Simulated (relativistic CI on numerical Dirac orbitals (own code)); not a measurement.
**Ds³⁴⁺: q coefficients and field-shift factors**

These numbers are calculated, not measured: Dirac-Coulomb-Breit CI, separate exchange-only KLI orbitals for each configuration, derivatives by finite differences, unscaled Slater integrals, QED left out (own radial code, finite nucleus).

Configuration list (outside the closed core [Kr] 4d10 4f14): 5s²5p⁶5d⁸, 5s²5p⁶5d⁷5f, 5s²5p⁵5d⁹, 5s²5p⁴5d¹⁰, 5s²5p⁶5d⁷6s, 5s5p⁶5d⁹, 5s²5p⁶5d⁷6p, 5s²5p⁶5d⁶6s². Levels of other configurations are missing.

With x = (α/α₀)² − 1 an excitation energy changes as ω = ω₀ + qx; K = 2q/ω₀ is the relative enhancement. Terms are leading LS components, so labels can repeat. The field-shift factor is F = δν/δ⟨r²⟩ for the transition from the lowest level.

Lowest level 5s²5p⁶5d⁸ ³F4.

```
           Level  ω₀ (cm⁻¹)  q (cm⁻¹)          K  F (GHz/fm²)
   5s²5p⁶5d⁸ ¹D2      20388    -801.3    -0.0786         3.05
   5s²5p⁶5d⁸ ¹S0      70489      2556     0.0725         9.25
   5s²5p⁶5d⁸ ³F3     261895    273100       2.09           96
   5s²5p⁶5d⁸ ³P2     285660    274000       1.92           99
   5s²5p⁶5d⁸ ³P1     296241    273900       1.85          102
   5s²5p⁶5d⁸ ¹G4     302056    271200        1.8          101
   5s²5p⁶5d⁸ ³F2     543205    547400       2.02          192
   5s²5p⁶5d⁸ ³P0     604484    548300       1.81          197
5s²5p⁶5d⁷5f ³G°4    1534157     16770     0.0219          243
5s²5p⁶5d⁷5f ³D°3    1534315     86920      0.113          257
  5s²5p⁵5d⁹ ¹D°2    1541598    140500      0.182          270
5s²5p⁶5d⁷5f ⁵G°5    1543524    -625.8  -0.000811          242
5s²5p⁶5d⁷5f ³P°2    1553278     17570     0.0226          246
  5s²5p⁵5d⁹ ³F°4    1560101    297900      0.382          304
5s²5p⁶5d⁷5f ³H°6    1560180     -2085   -0.00267          243
5s²5p⁶5d⁷5f ³I°7    1565284     -7912    -0.0101          241
5s²5p⁶5d⁷5f ³D°1    1565786     23200     0.0296          248
5s²5p⁶5d⁷5f ³F°2    1573017    123900      0.158          272
5s²5p⁶5d⁷5f ³G°4    1577272     -3418   -0.00433          244
5s²5p⁶5d⁷5f ³G°3    1583649     21620     0.0273          251
5s²5p⁶5d⁷5f ³F°3    1589760    124500      0.157          276
5s²5p⁶5d⁷5f ³P°0    1596421     -4440   -0.00556          245
5s²5p⁶5d⁷5f ³H°6    1611847     48880     0.0607          272
```

At this charge energies of transitions that change n are usually good to better than 1 %, and those within a shell (Δn = 0) to a few per cent. Terms inside the open d or f shell come out 10 to 20 % too wide with unscaled integrals.
